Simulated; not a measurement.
Reactions of BrClH₃NOSi (`N[Si](O)(Cl)Br`).

Calculated with an electronic-structure code (gas phase, PBE0-D4/def2-TZVP geometries, no zero-point term in ΔE). CCSD(T)/CBS adds triple-zeta CCSD(T) − MP2 to the extrapolated MP2 energy (def2 sets, frozen cores). This one scheme is used for every species. Functionals use def2-TZVPP. Elements past krypton have def2 core potentials. For Br, Mo outer-core shells are correlated without core-valence functions, which leaves a few kJ/mol of doubt a bond. Scalar relativity is left out up to krypton. One conformer a species, not always the lowest.

```tsv
reaction	B2PLYP (eV)	PBE0-D4 (eV)	MP2/CBS(def2) (eV)	PBE-D4 (eV)
`N[Si](O)(Cl)Br` + NH₃ → `N[Si](N)(Cl)Br` + H₂O	0.39	0.33	0.32	0.33
`N[Si](O)(Cl)Br` + H–F → `N[Si](F)(Cl)Br` + H₂O	-0.40	-0.36	-0.35	-0.36
`N[Si](O)(Cl)Br` + H₂ → `O[SiH](Cl)Br` + NH₃	0.44	0.46	0.56	0.45
`N[Si](O)(Cl)Br` + H₂ → `N[SiH](O)Br` + HCl	0.79	0.85	0.95	0.86
`N[Si](O)(Cl)Br` + `[SiH3][SiH2]CCl` → `N[SiH](Cl)Br` + `O[SiH]([SiH3])CCl`	0.18	0.21	0.20	0.20
`N[Si](O)(Cl)Br` + `C=C` → `C=C[Si](N)(O)Cl` + HBr	0.92	0.92	0.99	0.89
`N[Si](O)(Cl)Br` → `Cl[Si]Br` + `NO`	5.59	5.63	6.14	5.29
`N[Si](O)(Cl)Br` + CH₃OH → `CO[Si](O)(Cl)Br` + NH₃	-0.50	-0.46	-0.51	-0.46
`N[Si](O)(Cl)Br` + `[NH2][Mo](=[O])([F])=[S]` → `N[Si](F)(Cl)Br` + `[NH2][Mo](=[O])([OH])=[S]`	-0.07	-0.06	-0.10	-0.03
`N[Si](O)(Cl)Br` + `C[CH2][Zn][CH2]C` → `CC[Si](N)(O)Br` + `C[CH2][Zn][Cl]`	-0.87	-0.88	-0.85	-0.80
```

(1) Give the CCSD(T)/CBS values in the same order. (Estimate.)

Largest T1 diagnostic: 0.025, for `[NH2][Mo](=[O])([OH])=[S]`.

Answers

(1) The program gave: 0.34, -0.38, 0.49, 0.84, 0.20, 0.93, 5.78, -0.51, -0.10, -0.91 eV.

Wall times of runs on species here (2 to 15 atoms): PBE-D4/def2-TZVPP single point (25 runs), 0.1 to 5.5 s each on 2 to 4 threads, plus one NVIDIA H100 GPU for 4 of the runs; PBE0-D4/def2-TZVP vibrational analysis (20 runs), 0.15 s to 3 min each on 2 to 4 threads, plus one NVIDIA H100 GPU for 2 of the runs. They ran on various AMD EPYC, Arm Neoverse and Intel Xeon processors (where recorded). Some hosts and some GPUs were shared with other jobs. The program was a development build.
